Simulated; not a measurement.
Geometry optimisation, UKS r2SCAN/def2-SVP.

Input:

```yaml
crystal:
  periodic: [false, false, false]
  atoms:
    - { symbol: "N", position_ang: [0.7603, -0.3487, 1.0926] }
    - { symbol: C, position_ang: [-0.4947, -0.5184, 0.2787] }
    - { symbol: O, position_ang: [-0.2404, -1.2783, -0.8818] }
    - { symbol: Al, position_ang: [-0.5553, 0.4751, -1.3815] }
    - { symbol: F, position_ang: [-0.1801, 2.0547, -2.096] }
    - { symbol: H, position_ang: [1.5401, -0.1215, 0.462] }
    - { symbol: H, position_ang: [0.5905, 0.571, 1.6402] }
    - { symbol: H, position_ang: [0.49067, -1.23873, 1.55816] }
magnetization:
  spin_polarized: true
basis:
  gaussian: { orbitals: def2-SVP }
hamiltonian:
  xc: r2scan
relax:
  f_tol: 0.02
  max_steps: 50
```

Run as:

```bash
$ dft run input.yaml --threads 2 --pin off --max-ram 3072MiB --backend cpu --events-out ev --progress --plain --runs-dir out
```

Q: Where does it end, and by what steps?

A: The run ended unconverged. After 49 steps the energy has fallen by 4.215 eV; C2 moved furthest, 2.06 Å. Parted: N1–C2 (1.51 → 3.65 Å), C2–Al4 (1.94 → 3.51 Å), O3–Al4 (1.85 → 3.80 Å). Joined: N1–Al4 (2.92 → 2.26 Å).

```json
{"step": "0", "energy less start (eV)": "0.0000", "largest force component (eV/Å)": "2.631", "accepted": "yes"}
{"step": "2", "energy less start (eV)": "-1.8329", "largest force component (eV/Å)": "0.950", "accepted": "yes"}
{"step": "4", "energy less start (eV)": "-2.0506", "largest force component (eV/Å)": "0.447", "accepted": "yes"}
{"step": "6", "energy less start (eV)": "-2.0769", "largest force component (eV/Å)": "0.147", "accepted": "yes"}
{"step": "8", "energy less start (eV)": "-2.0909", "largest force component (eV/Å)": "0.204", "accepted": "yes"}
{"step": "10", "energy less start (eV)": "-2.1036", "largest force component (eV/Å)": "0.228", "accepted": "yes"}
{"step": "12", "energy less start (eV)": "-2.1087", "largest force component (eV/Å)": "0.123", "accepted": "yes"}
{"step": "14", "energy less start (eV)": "-2.1270", "largest force component (eV/Å)": "0.272", "accepted": "yes"}
{"step": "16", "energy less start (eV)": "-2.1425", "largest force component (eV/Å)": "0.196", "accepted": "yes"}
{"step": "18", "energy less start (eV)": "-2.2174", "largest force component (eV/Å)": "0.645", "accepted": "yes"}
{"step": "20", "energy less start (eV)": "-2.6507", "largest force component (eV/Å)": "1.849", "accepted": "yes"}
{"step": "22", "energy less start (eV)": "-3.3046", "largest force component (eV/Å)": "1.879", "accepted": "yes"}
{"step": "24", "energy less start (eV)": "-3.5679", "largest force component (eV/Å)": "2.282", "accepted": "yes"}
{"step": "26", "energy less start (eV)": "-3.7910", "largest force component (eV/Å)": "0.553", "accepted": "yes"}
{"step": "28", "energy less start (eV)": "-3.9472", "largest force component (eV/Å)": "0.502", "accepted": "yes"}
{"step": "30", "energy less start (eV)": "-4.1115", "largest force component (eV/Å)": "0.395", "accepted": "yes"}
{"step": "32", "energy less start (eV)": "-4.1154", "largest force component (eV/Å)": "3.017", "accepted": "no"}
{"step": "34", "energy less start (eV)": "-4.1889", "largest force component (eV/Å)": "0.234", "accepted": "yes"}
{"step": "36", "energy less start (eV)": "-4.1957", "largest force component (eV/Å)": "0.054", "accepted": "yes"}
{"step": "38", "energy less start (eV)": "-4.1964", "largest force component (eV/Å)": "1.148", "accepted": "no"}
{"step": "40", "energy less start (eV)": "-4.2052", "largest force component (eV/Å)": "0.274", "accepted": "yes"}
{"step": "42", "energy less start (eV)": "-4.2067", "largest force component (eV/Å)": "0.162", "accepted": "yes"}
{"step": "44", "energy less start (eV)": "-4.2087", "largest force component (eV/Å)": "0.601", "accepted": "yes"}
{"step": "46", "energy less start (eV)": "-4.2106", "largest force component (eV/Å)": "0.098", "accepted": "yes"}
{"step": "48", "energy less start (eV)": "-4.2015", "largest force component (eV/Å)": "1.495", "accepted": "no"}
{"step": "49", "energy less start (eV)": "-4.2147", "largest force component (eV/Å)": "0.186", "accepted": "yes"}
```

```xyz
8
Properties=species:S:1:pos:R:3
N 0.795 0.342 1.013
C -1.241 -1.572 -1.333
O -0.366 -2.070 -0.802
Al -0.593 1.675 -0.180
F 0.187 0.910 -1.505
H 1.444 0.003 0.297
H 1.337 0.790 1.756
H 0.349 -0.481 1.427
```

The run took 79 s on 2 threads of AMD EPYC 9R45 96-Core Processor (Zen 5), on a shared host, peak memory 0.28 GiB.
